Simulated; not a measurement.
A single point on C3H3FSZn (`[F][Zn][C]1=CCS1`).

```yaml
crystal:
  periodic: [false, false, false]
  atoms:
    - {symbol: F, position_ang: [3.152288, -2.752070, -0.547643]}
    - {symbol: Zn, position_ang: [1.893538, -1.584889, -0.225446]}
    - {symbol: C, position_ang: [0.525851, -0.323901, 0.111772]}
    - {symbol: C, position_ang: [-0.575348, 0.065181, -0.555119]}
    - {symbol: C, position_ang: [-1.118856, 1.098658, 0.376430]}
    - {symbol: S, position_ang: [0.300532, 0.772552, 1.498197]}
    - {symbol: H, position_ang: [-0.977905, -0.264525, -1.505976]}
    - {symbol: H, position_ang: [-1.123102, 2.124689, 0.003312]}
    - {symbol: H, position_ang: [-2.076999, 0.864305, 0.844473]}
basis:
  gaussian: {orbitals: def2-TZVPP}
hamiltonian: {xc: pbe}
correlation: {method: rpa, frozen_orbitals: {C: 1, F: 1, H: 0, S: 5, Zn: 9}}
```

```sh
$ dft run in.yaml --threads 4 --pin off --events-out ev --progress --plain --max-ram 10444MiB
```

Shortened log:

```
Functional definition: PBE
1719 factors; integrals over basis functions are off by at most 1.0e-3 eV
mean field evaluation 1: about -65088.0927 eV, gradient 1.3e2 eV
mean field evaluation 2: about -65088.0837 eV, gradient 1.3e2 eV
mean field evaluation 4: about -65106.7176 eV, gradient 6.8e1 eV
mean field evaluation 8: about -65115.7881 eV, gradient 4.6e0 eV
mean field evaluation 16: about -65115.8387 eV, gradient 4.6e-3 eV
mean field -65115.83871148 eV, -2392.9629355460 hartree, gradient 5.7e-6 eV, S^2 0.000000; 0 other end points of the search recorded, 0 dependent functions left out
18 core orbitals not correlated: weight in the atoms' cores, before any rotation towards them, 1.000 or more for the frozen orbitals, at most 0.000 for the correlated occupied ones
reference -65037.81970005 eV, -2390.0957897593 hartree; 20, 20 occupied and 234, 234 virtual orbitals, 1719 factors
Total energy: -65093.69923524 eV, -2392.1493248012 hartree
```

It took 6.5 s on 4 threads of an Arm Neoverse V2 on a shared host, with 0.72 GiB of host memory at the peak.
